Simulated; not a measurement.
Program: an electronic-structure code. Geometries: PBE0-D4/def2-TZVP. ΔE: electronic, gas phase. CBS: MP2 limit from def2 TZ/QZ plus the TZ coupled-cluster correction, frozen cores. Functionals use def2-TZVPP. B3LYP here is the variant with VWN-RPA as its local correlation; programs differ in this. One conformer a species, not always the lowest. Close contacts that the SMILES don't draw, and that count in the energies: S···B 2.15 Å in `CBCS`.

Consider the substitution at a C–C bond: `C=C(C)C(=O)OC` + `CBCS` → `CBCSC` + `C=CC(=O)OC`.

```csv
level,ΔE (kcal/mol),difference from CCSD(T)/CBS
PBE-D4,9.3,2.1
PBE0-D4,8.5,1.3
B3LYP-D4,5.9,-1.3
ωB97X-V,6.2,-1.0
ωB97M-V,7.2,0.0
B2PLYP,6.3,-0.9
r2SCAN,8.2,1.0
HF/def2-TZVPP,-0.3,-7.5
MP2/def2-TZVPP,9.5,2.3
CCSD/def2-TZVPP,6.9,-0.3
CCSD(T)/CBS,7.2,0
```

Largest T1 diagnostic among the species: 0.015.

In def2-TZVPP, CCSD(T) changes the Hartree–Fock value by +8.6 kcal/mol (the triples alone add +1.4 kcal/mol) and MP2 changes it by +9.8 kcal/mol. The D4 term adds +1.0 kcal/mol with B3LYP and +0.5 kcal/mol with PBE0; it sums over pairs of atoms, weighted by their polarisabilities, and B3LYP, whose exchange is more repulsive, gets the larger term.

CCSD(T)/CBS has its own doubt, a few kJ/mol and more with outer-core shells, so smaller differences from it don't rank the levels.

Wall-clock times of runs on species here: CCSD(T)/def2-TZVPP single point (4 runs), 12 s to 9.5 min each. They ran on 2 to 4 threads of various AMD EPYC and Arm Neoverse processors, plus one NVIDIA H100 GPU for one of the runs. Shared hosts and GPUs; development build.
